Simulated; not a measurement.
Ce XVIII, 41 electrons, occupied as [Ar] 3d10 4s1.75 4p6 4d5.25 (fractional occupations, a model configuration).

All-electron calculation, Dirac Kohn-Sham, Wu-Cohen GGA, spin-unpolarised, spherical densities, finite nucleus; open shells fill j = l - 1/2 first; Fermi nuclear charge, rms radius 4.8771 fm. Program: a radial shooting solver on a logarithmic mesh with Libxc functionals.

Energy parts (eV):
total: -238226.28
kinetic: 255773.92
electron-nucleus: -564129.06
Hartree: 75433.78
exchange-correlation: -5304.92

Orbitals (lengths in bohr, moments of r in powers of bohr; <r^-3> diverges for s and p1/2):
[
 {"orbital": "1s1/2", "occ.": "2", "eigenvalue (eV)": "-40628.84", "<r^-3>": "-", "<r^4>": "1.777e-06"},
 {"orbital": "2s1/2", "occ.": "2", "eigenvalue (eV)": "-6838.074", "<r^-3>": "-", "<r^4>": "0.0002918"},
 {"orbital": "2p1/2", "occ.": "2", "eigenvalue (eV)": "-6480.574", "<r^-3>": "-", "<r^4>": "0.0001835"},
 {"orbital": "2p3/2", "occ.": "4", "eigenvalue (eV)": "-6033.651", "<r^-3>": "7092", "<r^4>": "0.0002287"},
 {"orbital": "3s1/2", "occ.": "2", "eigenvalue (eV)": "-1773.515", "<r^-3>": "-", "<r^4>": "0.01171"},
 {"orbital": "3p1/2", "occ.": "2", "eigenvalue (eV)": "-1622.265", "<r^-3>": "-", "<r^4>": "0.01086"},
 {"orbital": "3p3/2", "occ.": "4", "eigenvalue (eV)": "-1533.650", "<r^-3>": "1445", "<r^4>": "0.01280"},
 {"orbital": "3d3/2", "occ.": "4", "eigenvalue (eV)": "-1269.731", "<r^-3>": "237.5", "<r^4>": "0.009673"},
 {"orbital": "3d5/2", "occ.": "6", "eigenvalue (eV)": "-1250.606", "<r^-3>": "216.0", "<r^4>": "0.01018"},
 {"orbital": "4s1/2", "occ.": "1.75", "eigenvalue (eV)": "-636.0412", "<r^-3>": "-", "<r^4>": "0.2473"},
 {"orbital": "4p1/2", "occ.": "2", "eigenvalue (eV)": "-577.8230", "<r^-3>": "-", "<r^4>": "0.2726"},
 {"orbital": "4p3/2", "occ.": "4", "eigenvalue (eV)": "-556.0940", "<r^-3>": "358.0", "<r^4>": "0.3109"},
 {"orbital": "4d3/2", "occ.": "4", "eigenvalue (eV)": "-459.0252", "<r^-3>": "53.23", "<r^4>": "0.3761"},
 {"orbital": "4d5/2", "occ.": "1.25", "eigenvalue (eV)": "-454.7853", "<r^-3>": "48.28", "<r^4>": "0.3899"}
]

The highest occupied level is 4d5/2 at -454.79 eV. The electron density at the nucleus is 3.824e+05 e/bohr^3. The density falls to 0.001 e/bohr^3 at r = 1.67 bohr. Summed over all electrons, <r^2> = 7.641 bohr^2, which gives a Langevin (diamagnetic) susceptibility term of -6.05 x 10^-6 cm^3/mol.

Run time: the run behind this took 0.09 s of wall time on one thread (processor not recorded).
